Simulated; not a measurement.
All-electron atom: the nobelium ion No99+ in [He] 2s1 (the NIST ground configuration). All-electron calculation, scalar-relativistic Kohn-Sham, PBE, spin-unpolarised, spherical densities, point nucleus; without spin polarisation the odd electron is poorly described. Program: a radial shooting solver on a logarithmic mesh with Libxc functionals.

Unscreened Slater integrals over Kohn-Sham orbitals (cm^-1). Empty in this configuration: 2p.

integral,value
"F0(2s,2s)",4247600
"F0(2s,1s)",6131700
"G0(2s,1s)",708760
"F0(2s,2p)",4321100
"G1(2s,2p)",2530900
"F0(1s,1s)",1.8474e+07
"F0(1s,2p)",6141000
"G1(1s,2p)",1162900
"F0(2p,2p)",4477100
"F2(2p,2p)",2102200

Run time: the calculation behind this needed 0.03 s of wall time on one thread (processor not recorded).
